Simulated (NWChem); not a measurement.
```csv
,SMILES,formula,geometry optimised at
A,C[O][InH][OH],CH5InO2,PBE-D3(BJ)/def2-SVP
B,[NH]=[Zr]([F])[F],ZrNHF2,PBE0/def2-SVP
C,CN[SiH2]C,C2H9NSi,B3LYP/6-31G* (spherical d)
D,[Cl][Sn]([F])([Cl])[F],SnCl2F2,PBE-D3(BJ)/def2-SVP
```

Q: Rank by dipole moment, lowest first, as NWChem gives it at PW6B95/def2-SVP; def2 core potentials past Kr. Flexible species stand in one conformer each, which need not be the lowest.

A: C (0.91 D), D (1.49 D), A (2.64 D), B (3.20 D)
